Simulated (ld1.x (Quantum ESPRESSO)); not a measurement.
# Pseudopotential generation for Nb (Z = 41): ultrasoft, LDA (PZ), scalar-relativistic.

The input file (ld1.x (Quantum ESPRESSO) 7.5):

```
&input
   title='Nb', zed=41., rel=1, dft='PZ', iswitch=3,
   config='[Kr] 4d4 5s0 5p0',
   nld=3, rlderiv=2.50, eminld=-7.0, emaxld=5.0, deld=0.02
 /
 &inputp
   pseudotype=3, tm=.true., lloc=-2, rcloc=1.85,
   nlcc=.true., new_core_ps=.true.,
   file_pseudopw='Nb.UPF', file_wfcaegen='ae.wfc', file_wfcncgen='nc.wfc', file_beta='beta', file_chi='chi', file_wfcusgen='us.wfc'
 /
6
4S  1  0   2.00   0.00  2.10  2.30  0.0
5S  2  0   0.00   0.00  2.10  2.30  0.0
4P  2  1   6.00   0.00  1.70  1.90  0.0
5P  3  1   0.00   0.00  1.70  1.90  0.0
4D  3  2   4.00   0.00  1.35  1.70  0.0
4D  3  2   0.00   0.90  1.35  1.70  0.0
 &test
   configts(1)='4s2 4p6 4d4 5s0 5p0'
 /
```

Command:

```bash
ld1.x < Nb.in > Nb.out
```

The program printed (shortened: banner, matrices, multipoles, cross overlaps and the repeated all-electron block are left out):

```
Program LD1 v.7.5
     --------------------------- All-electron run ----------------------------

     Nb
     scalar relativistic calculation

     atomic number is 41.00
     dft =PZ   lsd =0 sic =0 latt =0  beta=0.20 tr2=1.0E-14
     Exchange-correlation= PZ
                           (   1   1   0   0   0   0   0)
     mesh =1227 r(mesh) = 100.62774 a.u. xmin = -7.00 dx = 0.01250
     1 Ry =  13.60569312 eV, c = 137.03599908

     n l     nl                  e(Ry)          e(Ha)          e(eV)
     1 0     1S 1( 2.00)     -1380.9207      -690.4604    -18788.3835
     2 0     2S 1( 2.00)      -193.6092       -96.8046     -2634.1868
     2 1     2P 1( 6.00)      -173.0625       -86.5313     -2354.6353
     3 0     3S 1( 2.00)       -32.6554       -16.3277      -444.2987
     3 1     3P 1( 6.00)       -25.9395       -12.9698      -352.9249
     4 0     4S 1( 2.00)        -4.7745        -2.3873       -64.9604
     4 1     4P 1( 6.00)        -3.0235        -1.5117       -41.1364
     3 2     3D 1(10.00)       -14.9229        -7.4614      -203.0360
     4 2     4D 1( 4.00)        -0.7020        -0.3510        -9.5505
     5 0     5S 1( 0.00)        -0.7154        -0.3577        -9.7335
     5 1     5P 1( 0.00)        -0.4348        -0.2174        -5.9162

     final scf error:  9.9E-15 reached in  30 iterations

     Etot =   -7630.580857 Ry,   -3815.290429 Ha, -103819.341497 eV

     Ekin =    7854.379462 Ry,    3927.189731 Ha,  106864.276633 eV
     Encl =  -18373.106476 Ry,   -9186.553238 Ha, -249978.848427 eV
     Eh   =    3116.966439 Ry,    1558.483220 Ha,   42408.488849 eV
     Exc  =    -228.820283 Ry,    -114.410142 Ha,   -3113.258552 eV

     normalization and overlap integrals

     s(1S/1S) =  1.000000  <r> =   0.0361  <r2> =    0.0018  r(max) =   0.0235
     s(2S/2S) =  1.000000  <r> =   0.1582  <r2> =    0.0295  r(max) =   0.1335
     s(2P/2P) =  1.000000  <r> =   0.1378  <r2> =    0.0232  r(max) =   0.1066
     s(3S/3S) =  1.000000  <r> =   0.4441  <r2> =    0.2261  r(max) =   0.3961
     s(3P/3P) =  1.000000  <r> =   0.4465  <r2> =    0.2322  r(max) =   0.3912
     s(4S/4S) =  1.000000  <r> =   1.1584  <r2> =    1.5242  r(max) =   1.0242
     s(4P/4P) =  1.000000  <r> =   1.3033  <r2> =    1.9536  r(max) =   1.1179
     s(3D/3D) =  1.000000  <r> =   0.4333  <r2> =    0.2265  r(max) =   0.3325
     s(4D/4D) =  1.000000  <r> =   2.0629  <r2> =    5.2185  r(max) =   1.5090
     s(5S/5S) =  1.000000  <r> =   3.3437  <r2> =   12.6415  r(max) =   2.8905
     s(5P/5P) =  1.000000  <r> =   4.2218  <r2> =   20.2445  r(max) =   3.6198

     ------------------------ End of All-electron run ------------------------

     --------------------- Generating US pseudopotential ---------------------

      Generating local potential from pseudized AE potential:
      Matching radius rcloc =   1.8500
      Enforcing V''(0)=0 (lloc=-2)

      Local pseudo, rcloc= 1.843 Estimated cut-off energy=     9.39 Ry

      Computing core charge for nlcc:

       r > 0.76 : true rho core
      Core charge pseudized with two Bessel functions
      Integrated core pseudo-charge :  15.22

      Wfc   4S  rcut= 2.088  Using Troullier-Martins method
      Wfc-us  4S rcutus= 2.308  Estimated cut-off energy=    10.82 Ry

      Wfc   5S  rcut= 2.088  Using Troullier-Martins method
      Wfc-us  5S rcutus= 2.308  Estimated cut-off energy=    22.23 Ry

      Wfc   4P  rcut= 1.710  Using Troullier-Martins method
      Wfc-us  4P rcutus= 1.890  Estimated cut-off energy=    23.41 Ry

      Wfc   5P  rcut= 1.710  Using Troullier-Martins method
      Wfc-us  5P rcutus= 1.890  Estimated cut-off energy=    42.10 Ry

      Wfc   4D  rcut= 1.365  Using Troullier-Martins method
      Wfc-us  4D rcutus= 1.710  Estimated cut-off energy=    38.37 Ry

      Wfc   4D  rcut= 1.365  Using Troullier-Martins method
      Wfc-us  4D rcutus= 1.710  Estimated cut-off energy=    43.62 Ry

     ------------------- End of pseudopotential generation -------------------

     Computing logarithmic derivative in   2.50352
     Computing logarithmic derivative in   2.50352
     Computing the partial wave expansion
     R is outside the sphere for l=    0 j= 0.00
     R is outside the sphere for l=    0 j= 0.00
     R is outside the sphere for l=    1 j= 0.00
     R is outside the sphere for l=    1 j= 0.00
     R is outside the sphere for l=    2 j= 0.00
     R is outside the sphere for l=    2 j= 0.00

     ---------------------- Testing the pseudopotential ----------------------

     Nb
     scalar relativistic calculation

     atomic number is 41.00   valence charge is 13.00
     dft =PZ   lsd =0 sic =0 latt =0  beta=0.20 tr2=1.0E-14
     mesh =1227 r(mesh) = 100.62774 xmin = -7.00 dx = 0.01250

     n l     nl             e AE (Ry)        e PS (Ry)    De AE-PS (Ry)
     1 0     4S   1( 2.00)       -4.77450       -4.77450       -0.00000
     2 1     4P   1( 6.00)       -3.02347       -3.02347        0.00000
     3 2     4D   1( 4.00)       -0.70195       -0.70195       -0.00000
     2 0     5S   1( 0.00)       -0.71540       -0.77272        0.05732  !
     3 1     5P   1( 0.00)       -0.43483       -0.37823       -0.05660  !

     eps = 4.2E-15  iter =  3

     Etot =   -7630.580857 Ry,   -3815.290429 Ha, -103819.341497 eV
     Etotps =  -168.186107 Ry,     -84.093054 Ha,   -2288.288565 eV

     Ekin =      35.549524 Ry,      17.774762 Ha,     483.675909 eV
     Encl =    -208.027533 Ry,    -104.013767 Ha,   -2830.358778 eV
     Ehrt =      87.036464 Ry,      43.518232 Ha,    1184.191423 eV
     Ecxc =     -70.057068 Ry,     -35.028534 Ha,    -953.174974 eV
     (Ecc =     -53.823336 Ry,     -26.911668 Ha,    -732.303789 eV)
     Epseu=     -12.687494 Ry,      -6.343747 Ha,    -172.622144 eV

     ---------------------- End of pseudopotential test ----------------------
```

A Bessel basis up to 400 Ry misses an occupied level by 0.56 Ry, so cutoffs and ghosts were not judged. Its overlap operator is not positive definite in a basis up to 400 Ry (lowest eigenvalue s -1.60), so the file is unfit for use: the generalised eigenproblem breaks down once the basis is large enough, and its test numbers describe a broken file.

Generation and configuration tests took about 1.4 s on one core of a shared server CPU.

Transferability test of the new file with ld1.x, input:

```
&input
   title='Nb', zed=41., rel=1, dft='PZ', iswitch=2,
   config='[Kr] 4d4 5s0 5p0'
 /
 &test
   file_pseudo='Nb.UPF', nconf=10,
   configts(1)='4s2 4p6 4d4 5s0 5p0',
   configts(2)='4s2 4p6 4d4 5s1 5p0',
   configts(3)='4s2 4p6 4d3 5s0 5p0',
   configts(4)='4s2 4p6 4d2 5s0 5p0',
   configts(5)='4s2 4p6 4d1 5s0 5p0',
   configts(6)='4s2 4p6 4d3 5s1 5p0',
   configts(7)='4s2 4p6 4d4 5s0.5 5p0',
   configts(8)='4s2 4p5 4d4 5s1 5p0',
   configts(9)='4s2 4p6 4d4 5s0 5p0', lsdts(9)=1,
   configts(10)='4s2 4p6 4d4 5s1 5p0', lsdts(10)=1
 /
```

```bash
ld1.x < Nb.test.in > Nb.test.out
```

Pseudopotential blocks of its output, shortened (energy terms left out):

```
     ---------------------- Testing the pseudopotential ----------------------

     n l     nl             e AE (Ry)        e PS (Ry)    De AE-PS (Ry)
     1 0     4S   1( 2.00)       -4.77450       -4.77450       -0.00000
     2 1     4P   1( 6.00)       -3.02347       -3.02347        0.00000
     3 2     4D   1( 4.00)       -0.70195       -0.70195       -0.00000
     2 0     5S   1( 0.00)       -0.71540       -0.77272        0.05732  !
     3 1     5P   1( 0.00)       -0.43483       -0.37823       -0.05660  !

     eps = 4.2E-15  iter =  3

     Etot =   -7630.580857 Ry,   -3815.290429 Ha, -103819.341497 eV
     Etotps =  -168.186107 Ry,     -84.093054 Ha,   -2288.288565 eV

     ---------------------- End of pseudopotential test ----------------------

          ---------------------- Testing the pseudopotential ----------------------

     n l     nl             e AE (Ry)        e PS (Ry)    De AE-PS (Ry)
     1 0     4S   1( 2.00)       -4.29682       -4.31701        0.02020  !
     2 1     4P   1( 6.00)       -2.54375       -2.55318        0.00943  !
     3 2     4D   1( 4.00)       -0.23598       -0.23128       -0.00471
     2 0     5S   1( 1.00)       -0.30884       -0.34570        0.03686  !
     3 1     5P   1( 0.00)       -0.08998       -0.05503       -0.03495  !

     eps = 7.7E-15  iter = 19

     Etot =   -7631.089184 Ry,   -3815.544592 Ha, -103826.257637 eV
     Etotps =  -168.741755 Ry,     -84.370877 Ha,   -2295.848533 eV
     dEtot_ae =      -0.508327 Ry
     dEtot_ps =      -0.555647 Ry,   Delta E=       0.047320 Ry

     ---------------------- End of pseudopotential test ----------------------

          ---------------------- Testing the pseudopotential ----------------------

     n l     nl             e AE (Ry)        e PS (Ry)    De AE-PS (Ry)
     1 0     4S   1( 2.00)       -5.58687       -5.58940        0.00254
     2 1     4P   1( 6.00)       -3.82303       -3.82438        0.00136
     3 2     4D   1( 3.00)       -1.42034       -1.42052        0.00019
     2 0     5S   1( 0.00)       -1.26415       -1.32469        0.06055  !
     3 1     5P   1( 0.00)       -0.90677       -0.80578       -0.10098  !

     eps = 1.9E-15  iter =  9

     Etot =   -7629.531570 Ry,   -3814.765785 Ha, -103805.065210 eV
     Etotps =  -167.136809 Ry,     -83.568405 Ha,   -2274.012137 eV
     dEtot_ae =       1.049288 Ry
     dEtot_ps =       1.049298 Ry,   Delta E=      -0.000010 Ry

     ---------------------- End of pseudopotential test ----------------------
```

The test run then stopped with an error in normalize: “negative norm?”.
